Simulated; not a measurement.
Results of a calculation; reference values are marked as such.
Species: Pm. Configuration: [Xe] 4f5 6s1 6p1 (not the ground configuration).

Level of theory: scalar-relativistic Kohn-Sham, SCAN, spin-polarised, spherical densities, finite nucleus; open shells are filled with parallel spins first (spin-orbit coupling, left out, can overturn this in heavy ions); meta-GGA in the generalised Kohn-Sham scheme; Fermi nuclear charge, rms radius 4.962 fm (a radial shooting solver on a logarithmic mesh with Libxc functionals).

Energy parts (hartree):
| part | energy |
|---|---|
| total | -10021.7533 |
| kinetic | 10688.6441 |
| electron-nucleus | -24364.9295 |
| Hartree | 3884.4860 |
| exchange-correlation | -229.9540 |

Orbitals (lengths in bohr, moments of r in powers of bohr):
orbital,occ.,eigenvalue (hartree),<1/r>
1s up,1,-1656.958,67.42
1s down,1,-1656.958,67.42
2s up,1,-270.1810,15.61
2s down,1,-270.1789,15.61
2p up,3,-241.1306,14.67
2p down,3,-241.1290,14.67
3s up,1,-59.27910,5.708
3s down,1,-59.21427,5.714
3p up,3,-50.08850,5.379
3p down,3,-50.02171,5.385
3d up,5,-37.50578,5.097
3d down,5,-37.45103,5.102
4s up,1,-11.99421,2.382
4s down,1,-11.82838,2.381
4p up,3,-8.96407,2.195
4p down,3,-8.79469,2.194
4d up,5,-4.67983,1.922
4d down,5,-4.50151,1.920
4f up,5,-0.15917,1.315
5s up,1,-1.62013,0.9254
5s down,1,-1.56101,0.8982
5p up,3,-0.89579,0.7742
5p down,3,-0.84889,0.7595
6s up,1,-0.17788,0.2989
6p up,1,-0.07481,0.2242

The highest occupied level is 6p up at -2.036 eV. The spin density at the nucleus is 28.85 e/bohr^3 (1s 0.11, 2s -0.62, 3s -11.01, 4s 2.14, 5s 16.66, 6s 21.58). The density falls to 0.001 e/bohr^3 at r = 5.42 bohr. Spin moment in Bohr magnetons: 7. The electron density at the nucleus is 5.136e+05 e/bohr^3 (large components only).

Timing: the run behind this took 0.33 s (wall time) on one thread (processor not recorded).
